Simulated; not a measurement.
Cm V, configuration [Rn] 5f5.5 7s0.5 (fractional occupations, a model configuration).

All-electron calculation, scalar-relativistic Kohn-Sham, PW91, spin-polarised, spherical densities, finite nucleus; open shells are filled with parallel spins first (spin-orbit coupling, left out, can overturn this in heavy ions); Fermi nuclear charge, rms radius 5.8153 fm. Program: a radial shooting solver on a logarithmic mesh with Libxc functionals.

Energy parts (eV):
total: -848960.42
kinetic: 1015880.65
electron-nucleus: -2160548.75
Hartree: 309603.69
exchange-correlation: -13896.00

Orbitals (lengths in bohr, moments of r in powers of bohr; <r^-3> diverges for s and p1/2):
| orbital | occ. | eigenvalue (eV) | <r^2> | <r^-3> | <r> |
|---|---|---|---|---|---|
| 1s up | 1 | -128756.1 | 0.0002317 | - | 0.01280 |
| 1s down | 1 | -128756.1 | 0.0002317 | - | 0.01280 |
| 2s up | 1 | -24516.91 | 0.003441 | - | 0.05371 |
| 2s down | 1 | -24516.88 | 0.003441 | - | 0.05371 |
| 2p up | 3 | -20073.44 | 0.003148 | 57050 | 0.05065 |
| 2p down | 3 | -20073.41 | 0.003148 | 57050 | 0.05065 |
| 3s up | 1 | -6312.607 | 0.02205 | - | 0.1387 |
| 3s down | 1 | -6311.877 | 0.02205 | - | 0.1387 |
| 3p up | 3 | -5091.118 | 0.02404 | 14070 | 0.1439 |
| 3p down | 3 | -5090.351 | 0.02404 | 14070 | 0.1439 |
| 3d up | 5 | -4096.710 | 0.02010 | 1502 | 0.1312 |
| 3d down | 5 | -4096.106 | 0.02009 | 1502 | 0.1312 |
| 4s up | 1 | -1684.771 | 0.1008 | - | 0.2989 |
| 4s down | 1 | -1684.296 | 0.1008 | - | 0.2989 |
| 4p up | 3 | -1286.191 | 0.1189 | 3786 | 0.3237 |
| 4p down | 3 | -1285.792 | 0.1189 | 3785 | 0.3237 |
| 4d up | 5 | -908.0849 | 0.1291 | 371.6 | 0.3351 |
| 4d down | 5 | -907.6411 | 0.1290 | 371.5 | 0.3350 |
| 4f up | 7 | -516.3219 | 0.1250 | 84.59 | 0.3274 |
| 4f down | 7 | -515.6183 | 0.1248 | 84.58 | 0.3273 |
| 5s up | 1 | -419.8176 | 0.4205 | - | 0.6135 |
| 5s down | 1 | -417.4901 | 0.4186 | - | 0.6121 |
| 5p up | 3 | -293.9414 | 0.5369 | 941.1 | 0.6919 |
| 5p down | 3 | -290.9344 | 0.5341 | 949.8 | 0.6900 |
| 5d up | 5 | -167.2883 | 0.7276 | 77.19 | 0.8012 |
| 5d down | 5 | -163.7143 | 0.7246 | 77.99 | 0.7992 |
| 6s up | 1 | -99.0908 | 1.910 | - | 1.310 |
| 6s down | 1 | -95.8504 | 1.940 | - | 1.320 |
| 6p up | 3 | -66.7437 | 2.782 | 173.6 | 1.579 |
| 6p down | 3 | -64.2769 | 2.849 | 166.3 | 1.597 |
| 5f up | 5.5 | -51.0251 | 1.487 | 9.657 | 1.121 |
| 5f down | 0 | -47.4260 | 1.539 | 9.525 | 1.138 |
| 6d up | 0 | -36.5669 | 5.171 | 9.721 | 2.144 |
| 6d down | 0 | -35.0643 | 5.361 | 9.098 | 2.184 |
| 7s up | 0.5 | -34.0083 | 8.815 | - | 2.821 |
| 7s down | 0 | -32.9673 | 8.889 | - | 2.838 |
| 7p up | 0 | -25.7947 | 13.06 | 37.33 | 3.435 |

The highest occupied level is 7s up at -34.008 eV. The configuration is held as typed, so some empty levels lie below it. Summed over all electrons, <r^2> = 49.01 bohr^2, which gives a Langevin (diamagnetic) susceptibility term of -38.8 x 10^-6 cm^3/mol. Spin moment in Bohr magnetons: 6. The spin density at the nucleus is 229.7 e/bohr^3 (1s 0.8, 2s -2.7, 3s -20.4, 4s 19.2, 5s -78.4, 6s 61.1, 7s 250.0).

Run time: the calculation behind this needed 0.34 s of wall time on one thread (processor not recorded).
